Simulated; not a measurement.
Born–Oppenheimer molecular dynamics of C₃H₈BN (13 atoms, charge 0, multiplicity 1). It goes on from the last frame of an earlier run, with new velocities.

Theory: RKS B3LYP-D4/STO-3G.

```yaml
ensemble: NVE (Milne-controlled integrator)
time_step: 1 fs
steps_asked: 250
starting_velocities_drawn_for: 300 K
masses: H 10 u
seed: 329939
```

Frames 5 fs apart, positions in Å, forces in eV/Å.

Velocities at 120.0 fs (Å/ps):

```
C -5.00 -7.91 0.93
C -4.82 2.97 0.03
C 4.40 2.94 1.74
B -4.50 2.39 -0.58
N -1.43 4.75 6.83
H -1.89 1.53 -7.81
H 9.49 -3.12 2.96
H -0.43 1.60 -2.59
H -4.75 -3.78 -6.01
H 3.24 -2.53 -1.62
H 4.72 -0.67 0.28
H 3.70 -4.78 -1.21
H -0.71 4.90 3.82
```

```xyz
13
Properties=species:S:1:pos:R:3:forces:R:3 time_fs=120.0 energy_less_start_eV=0.070 T=251
C -1.247 1.323 0.585 0.97 -0.59 -0.08
C -0.232 0.498 0.174 -0.42 0.97 0.26
C 0.992 0.217 1.080 0.63 4.08 -1.31
B -0.449 -0.372 -1.091 -0.58 -0.88 -0.76
N 0.340 -1.544 -1.336 -0.95 1.36 -0.32
H -2.197 1.411 0.000 0.77 0.19 0.53
H -1.126 1.874 1.548 -0.54 -0.17 -0.57
H 0.883 -0.777 1.303 0.29 -3.72 1.27
H 1.003 0.832 1.996 -0.19 -0.20 -0.05
H 1.976 0.402 0.565 -0.88 -0.35 0.24
H -1.400 -0.041 -1.752 0.66 -0.90 0.26
H 1.326 -1.549 -1.017 0.11 -0.49 0.43
H 0.149 -2.291 -2.052 0.13 0.69 0.11
13
Properties=species:S:1:pos:R:3:forces:R:3 time_fs=125.0 energy_less_start_eV=0.010 T=293
C -1.266 1.284 0.593 -0.09 1.28 0.74
C -0.254 0.517 0.175 1.48 -0.59 -0.59
C 1.014 0.259 1.070 -1.36 -1.07 -1.92
B -0.473 -0.369 -1.098 0.73 -0.27 0.71
N 0.328 -1.512 -1.307 0.39 -0.05 -0.84
H -2.196 1.421 -0.031 0.89 0.02 0.97
H -1.087 1.855 1.553 -1.02 -0.36 -0.97
H 0.885 -0.804 1.303 0.59 -0.30 0.46
H 0.978 0.816 1.972 0.10 1.02 1.44
H 1.984 0.387 0.559 -0.23 0.17 -0.07
H -1.373 -0.054 -1.750 -0.52 -0.58 -0.51
H 1.343 -1.577 -1.018 -0.89 0.01 0.47
H 0.146 -2.257 -2.031 -0.06 0.72 0.11
13
Properties=species:S:1:pos:R:3:forces:R:3 time_fs=130.0 energy_less_start_eV=0.094 T=234
C -1.282 1.266 0.612 0.79 0.69 -0.30
C -0.251 0.528 0.165 0.64 -0.38 -0.69
C 1.012 0.287 1.029 -1.80 -3.27 0.90
B -0.482 -0.371 -1.091 0.86 0.56 1.07
N 0.322 -1.480 -1.291 1.46 -0.90 -0.73
H -2.176 1.431 -0.039 0.42 -0.02 0.96
H -1.072 1.829 1.538 -1.07 0.17 -0.07
H 0.901 -0.843 1.315 0.61 2.01 -0.34
H 0.955 0.821 1.976 0.31 0.57 0.27
H 1.985 0.376 0.551 0.32 0.48 -0.45
H -1.357 -0.081 -1.760 -1.02 -0.40 -0.75
H 1.339 -1.605 -1.007 -1.18 0.38 0.60
H 0.142 -2.208 -2.008 -0.34 0.11 -0.48
13
Properties=species:S:1:pos:R:3:forces:R:3 time_fs=135.0 energy_less_start_eV=0.013 T=291
C -1.283 1.261 0.624 1.89 -0.50 -1.61
C -0.236 0.532 0.143 -0.91 0.41 0.42
C 0.980 0.257 1.003 0.78 -0.98 2.65
B -0.475 -0.363 -1.064 -0.05 0.15 -0.77
N 0.337 -1.461 -1.286 0.28 -0.05 -0.31
H -2.145 1.441 -0.025 -0.34 0.09 0.45
H -1.082 1.807 1.522 -0.73 0.80 1.18
H 0.930 -0.840 1.320 0.14 1.19 -0.36
H 0.940 0.838 1.987 0.28 -0.49 -1.38
H 1.990 0.374 0.535 -0.78 0.30 0.00
H -1.363 -0.119 -1.785 -0.25 -0.46 0.02
H 1.310 -1.625 -0.981 0.15 0.23 0.91
H 0.130 -2.156 -1.998 -0.46 -0.69 -1.19
13
Properties=species:S:1:pos:R:3:forces:R:3 time_fs=140.0 energy_less_start_eV=-0.041 T=329
C -1.250 1.251 0.609 0.28 1.17 -0.05
C -0.234 0.541 0.129 0.72 -0.84 0.91
C 0.960 0.211 1.024 1.98 2.92 0.55
B -0.468 -0.352 -1.054 -0.52 -0.51 -2.07
N 0.357 -1.444 -1.289 -1.18 0.31 -0.73
H -2.122 1.453 0.000 -0.65 0.08 -0.08
H -1.110 1.802 1.531 -0.48 0.32 0.73
H 0.962 -0.812 1.318 -0.23 -1.65 0.47
H 0.930 0.845 1.968 0.20 -0.76 -1.07
H 1.978 0.380 0.518 -1.50 -0.01 0.56
H -1.375 -0.167 -1.811 0.36 -0.33 0.60
H 1.285 -1.640 -0.934 1.12 -0.11 1.04
H 0.108 -2.119 -2.014 -0.10 -0.58 -0.84
13
Properties=species:S:1:pos:R:3:forces:R:3 time_fs=145.0 energy_less_start_eV=-0.213 T=450
C -1.212 1.264 0.593 -1.06 2.10 1.31
C -0.219 0.533 0.131 1.09 -1.37 0.40
C 0.976 0.213 1.055 0.60 1.29 -1.94
B -0.471 -0.350 -1.085 -0.09 0.02 -0.70
N 0.361 -1.424 -1.304 0.09 -0.92 -0.92
H -2.114 1.467 0.024 -0.40 -0.02 -0.32
H -1.149 1.805 1.556 -0.10 -0.21 -0.14
H 0.990 -0.818 1.325 -0.24 -1.48 0.60
H 0.926 0.837 1.927 0.21 0.49 1.01
H 1.933 0.387 0.514 -0.27 0.18 0.32
H -1.381 -0.223 -1.824 0.07 0.02 0.31
H 1.280 -1.657 -0.864 -0.42 0.11 0.11
H 0.084 -2.095 -2.050 0.50 -0.19 -0.04
13
Properties=species:S:1:pos:R:3:forces:R:3 time_fs=150.0 energy_less_start_eV=-0.097 T=368
C -1.188 1.312 0.598 0.37 -0.34 -0.03
C -0.190 0.504 0.142 -2.12 0.94 0.22
C 1.002 0.236 1.054 -1.72 -2.84 -0.75
B -0.475 -0.349 -1.130 0.94 0.16 1.23
N 0.366 -1.418 -1.333 1.04 -1.08 -0.25
H -2.115 1.480 0.040 -0.01 -0.03 -0.31
H -1.191 1.804 1.581 0.31 0.03 0.03
H 1.013 -0.855 1.346 -0.06 1.00 0.01
H 0.927 0.840 1.908 0.24 1.21 1.92
H 1.885 0.399 0.515 2.35 0.64 -0.95
H -1.385 -0.279 -1.830 -0.56 0.39 -0.27
H 1.267 -1.670 -0.791 -1.64 0.30 -1.01
H 0.072 -2.077 -2.087 0.85 -0.38 0.17
13
Properties=species:S:1:pos:R:3:forces:R:3 time_fs=155.0 energy_less_start_eV=-0.115 T=381
C -1.162 1.356 0.604 -0.43 -1.17 -0.56
C -0.197 0.490 0.157 -2.40 1.23 -0.27
C 0.999 0.213 1.039 -0.98 -1.09 1.53
B -0.460 -0.345 -1.151 0.58 -0.46 1.18
N 0.386 -1.428 -1.366 0.18 0.39 0.38
H -2.115 1.493 0.050 0.59 0.04 -0.11
H -1.225 1.804 1.605 0.63 0.13 0.04
H 1.033 -0.872 1.367 -0.03 1.14 -0.24
H 0.934 0.867 1.929 0.35 -0.33 -0.06
H 1.886 0.424 0.496 1.77 0.32 -0.68
H -1.401 -0.325 -1.841 -0.11 0.61 -0.07
H 1.218 -1.678 -0.741 -1.06 -0.07 -1.20
H 0.080 -2.068 -2.122 0.90 -0.75 0.06
13
Properties=species:S:1:pos:R:3:forces:R:3 time_fs=160.0 energy_less_start_eV=-0.023 T=316
C -1.147 1.381 0.602 -2.30 0.04 0.68
C -0.246 0.496 0.167 0.72 -0.83 -0.32
C 0.980 0.173 1.049 1.28 2.92 0.33
B -0.436 -0.351 -1.149 -1.22 -0.57 -0.03
N 0.408 -1.433 -1.395 -1.06 1.15 -0.11
H -2.103 1.507 0.055 0.49 0.25 -0.23
H -1.244 1.806 1.630 0.86 -0.06 -0.58
H 1.053 -0.866 1.385 -0.10 -0.30 0.06
H 0.949 0.887 1.951 0.21 -1.42 -1.10
H 1.925 0.455 0.464 -1.09 -0.67 0.85
H -1.418 -0.357 -1.852 0.87 0.72 0.52
H 1.145 -1.688 -0.718 0.49 -0.67 -0.35
H 0.109 -2.077 -2.154 0.85 -0.55 0.29
13
Properties=species:S:1:pos:R:3:forces:R:3 time_fs=165.0 energy_less_start_eV=0.002 T=298
C -1.171 1.403 0.611 -0.53 -0.90 0.74
C -0.286 0.490 0.172 1.56 -0.68 0.50
C 0.982 0.182 1.065 1.30 2.25 -1.15
B -0.436 -0.368 -1.145 -2.03 0.05 -0.32
N 0.415 -1.420 -1.425 -0.68 0.32 -0.27
H -2.081 1.527 0.055 -0.82 0.52 -0.73
H -1.243 1.808 1.642 0.70 0.12 -0.47
H 1.071 -0.863 1.402 -0.12 -0.02 -0.06
H 0.969 0.877 1.949 0.06 -0.81 -0.47
H 1.943 0.473 0.450 -1.86 -0.85 1.28
H -1.416 -0.372 -1.853 0.84 0.77 0.50
H 1.081 -1.712 -0.704 0.97 -0.70 0.00
H 0.159 -2.098 -2.179 0.59 -0.08 0.46
13
Properties=species:S:1:pos:R:3:forces:R:3 time_fs=170.0 energy_less_start_eV=-0.114 T=380
C -1.205 1.405 0.633 1.41 -2.40 -0.51
C -0.297 0.472 0.186 0.41 0.69 0.76
C 1.007 0.231 1.061 -0.52 -1.86 -1.18
B -0.477 -0.385 -1.146 -0.27 0.21 0.69
N 0.411 -1.402 -1.458 0.38 -0.64 0.88
H -2.078 1.559 0.038 -1.20 0.47 -0.61
H -1.225 1.813 1.644 0.41 0.48 0.15
H 1.086 -0.858 1.417 -0.09 1.45 -0.62
H 0.990 0.849 1.938 0.02 0.72 0.91
H 1.921 0.471 0.464 -0.45 -0.19 0.32
H -1.397 -0.368 -1.843 -0.54 0.81 -0.35
H 1.039 -1.752 -0.693 0.31 0.03 -0.68
H 0.222 -2.122 -2.194 0.13 0.22 0.23
13
Properties=species:S:1:pos:R:3:forces:R:3 time_fs=175.0 energy_less_start_eV=-0.076 T=354
C -1.218 1.365 0.647 -0.27 -0.68 -0.65
C -0.299 0.463 0.212 0.26 -0.17 -0.51
C 1.020 0.248 1.038 -2.60 -2.40 1.32
B -0.523 -0.399 -1.132 1.84 -0.23 1.26
N 0.411 -1.393 -1.476 0.19 -0.73 1.45
H -2.099 1.601 0.008 0.29 -0.19 0.55
H -1.198 1.828 1.647 0.25 0.25 -0.27
H 1.099 -0.822 1.418 -0.04 1.02 -0.74
H 1.012 0.835 1.945 0.00 0.80 0.52
H 1.889 0.465 0.484 1.72 0.48 -1.29
H -1.391 -0.344 -1.841 -1.54 0.83 -0.97
H 1.005 -1.792 -0.697 0.19 0.51 -0.67
H 0.288 -2.140 -2.203 -0.29 0.52 0.02
```

Of the whole run (250 fs, mean temperature of the second half 327 K): The conserved energy stayed within 0.032 meV per atom of its start (net change -0.0044 meV per atom), so the integration is sound. A run of 0.25 ps of so small a system gives no equilibrium averages. Limits of this set-up: minimal basis.

The run took 11 min on 1 thread of Arm Neoverse N1, on a shared host, peak memory 0.097 GiB.
